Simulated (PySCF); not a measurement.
Species: CH7GeNSe.
Z-matrix (Å and degrees, GFN2-xTB geometry), rows numbered from 1:
```
N 
Ge  1  1.8026
C   2  2.0018  1  115.96
Se  3  1.9638  2  113.57  1   -64.14
H   1  1.0113  2  116.59  3    65.90
H   1  1.0110  2  116.61  3   -63.60
H   2  1.5020  1  106.24  3   120.54
H   2  1.5003  1  105.64  3  -121.57
H   3  1.0890  2  111.92  1   173.98
H   3  1.0913  2  110.64  1    53.67
H   4  1.4470  3   95.46  2   -51.57
```

The closed-shell ground state was solved at several levels (PySCF, density fitting, gas phase). The calculation is non-relativistic and has no spin–orbit coupling, an omission that weighs most on germanium and selenium.

```
                                       level  basis functions  HOMO (eV)  LUMO (eV)  gap (eV)  dipole (D)
                         CAM-B3LYP/def2-SVPD              175      -7.75       0.64      8.39        0.82
B3LYP/pcJ-1 (pcSseg-1 on Ge, pcSseg-1 on Se)              206      -6.12      -0.05      6.07        0.72
```

What might PBE0/pcSseg-1 (151 basis functions) give for the same quantities?

HOMO -6.38 eV, LUMO 0.15 eV, gap 6.53 eV, dipole 0.70 D.

Over all these levels, which gives the widest orbital gap and which the narrowest?

CAM-B3LYP/def2-SVPD (range-separated hybrid) has the widest, 8.39 eV, and B3LYP/pcJ-1 (pcSseg-1 on Ge, pcSseg-1 on Se) (global hybrid, 20 % exact exchange) the narrowest, 6.07 eV. Functional and basis both differ between the two, so the spread mixes both effects.

How far do the dipole and the HOMO energy spread over the levels?

The dipole runs from 0.70 to 0.82 D (mean 0.75 D) and the HOMO from -7.75 to -6.12 eV.

One conformer stands for the species.

Timing: 3 timed runs behind this (inputs of 11 atoms) needed 42 to 71 s of wall time each, on one thread of Arm Neoverse N1. Among them: PBE0/pcSseg-1 NMR shielding, 42 s; TDDFT CAM-B3LYP/def2-SVPD, 55 s. The times give a sense of scale, and aren't a controlled comparison. The hosts were shared with other jobs.
